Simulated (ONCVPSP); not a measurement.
PBE ONCV dataset for Ra (Z = 88), scalar-relativistic all-electron reference.

ONCVPSP 4.0.1 input, shortened (lines: element, Z, core and valence counts, functional; n l f; lmax; l rc ep ncon nbas qcut; lloc lpopt rc5 dvloc0; l nproj debl; icmod fcfact rcfact), PBE, scalar-relativistic:

```
  Ra 88.00   13    2        4      upf
    1    0    2.00
    2    0    2.00
    2    1    6.00
    3    0    2.00
    3    1    6.00
    3    2   10.00
    4    0    2.00
    4    1    6.00
    4    2   10.00
    4    3   14.00
    5    0    2.00
    5    1    6.00
    5    2   10.00
    6    0    2.00
    6    1    6.00
    2
    0    2.95    0.00    4    7    4.90
    1    2.55    0.00    4    8    4.80
    2    2.45    0.43    3    7    4.30
    4    4    2.30    0.00
    0    2    1.60
    1    2    0.30
    2    2    1.50
    0    0.00    0.00
```

In the s channel the program set the typed energies aside and used -1.736, 0.050 Ha. In the p channel the program set the typed energies aside and used -1.053, 0.250 Ha. In the d channel the program set the typed energies aside and used 0.050, 1.550 Ha.

All-electron outer shells of the reference configuration (PBE, scalar-relativistic, ld1.x):

| shell | level (eV) | outermost node (bohr) | outermost maximum (bohr) |
| --- | --- | --- | --- |
| 6p | -28.66 | 0.98 | 1.82 |

Results:

```
Cutoffs needed           : 8.1 Ha and 9.9 Ha (the cutoffs (Ha) at which the residual kinetic energy of the hardest occupied pseudo-wave falls to 1 and 0.1 mHa per electron)
Ghost test               : no bound ghost flagged; GHOST(+) flagged for s at 120.2 eV
Largest excitation error : +3.1 meV (all-electron minus pseudo) for 6s2 6p6 7s2, out of 4 test configurations
```

Generation and tests took about 5.3 s on one core of a shared server CPU.
